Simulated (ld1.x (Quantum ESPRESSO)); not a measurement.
uranium: ultrasoft pseudisation with PBEsol, fully relativistic reference atom.

```json
{
  "Element": "uranium (U)",
  "Generator": "ld1.x (Quantum ESPRESSO) 7.5",
  "Type": "ultrasoft",
  "Functional": "PBEsol",
  "Relativity": "fully relativistic",
  "Frozen core": "[Xe] 4f14 5d10",
  "Valence charge": "14",
  "Reference configuration": "5f3 6s2 6p6 6d1 7s1.5 7p0 (charge +0.5)",
  "Partial waves": "6s (bound): rcut 1.85, rcutus 2.10 bohr; 7s (bound): rcut 1.85, rcutus 2.10 bohr; 6p (bound): rcut 2.35, rcutus 2.55 bohr; 7p (bound, empty): rcut 2.35, rcutus 2.55 bohr; 6d (bound): rcut 2.25, rcutus 2.60 bohr; 6d channel at 1.5 Ry: rcut 2.25, rcutus 2.60 bohr; 5f (bound): rcut 1.15, rcutus 1.35 bohr; 5f channel at 2.65 Ry: rcut 1.15, rcutus 1.35 bohr",
  "Local potential": "all-electron potential smoothed inside 1.05 bohr (lloc = -1)",
  "Core correction": "Bessel-smoothed model core inside 1.15 bohr",
  "Augmentation charge": "PSQ, inside the norm-conserving radii"
}
```

Open shells are filled in proportion to 2j + 1 (rel_dist='average').

All-electron outer shells of the reference configuration (PBEsol, scalar-relativistic, ld1.x):

```tsv
shell	level (eV)	outermost node (bohr)	outermost maximum (bohr)
5p	-210.03	0.41	0.71
5d	-101.84	0.43	0.80
6s	-50.83	0.78	1.35
6p	-26.17	0.89	1.61
7s	-6.73	1.75	3.42
5f	-6.26	0.44	1.07
6d	-5.02	1.07	2.38
7p	-3.13	2.20	4.61
```

Q: Does this generation succeed?

A: No. ld1.x (Quantum ESPRESSO) 7.5 stopped with "find_q: problem finding q": no Bessel wave vectors were found that match the logarithmic derivative at the chosen radius.

The run behind this lasted 0.31 s of wall time on one thread (processor not recorded).
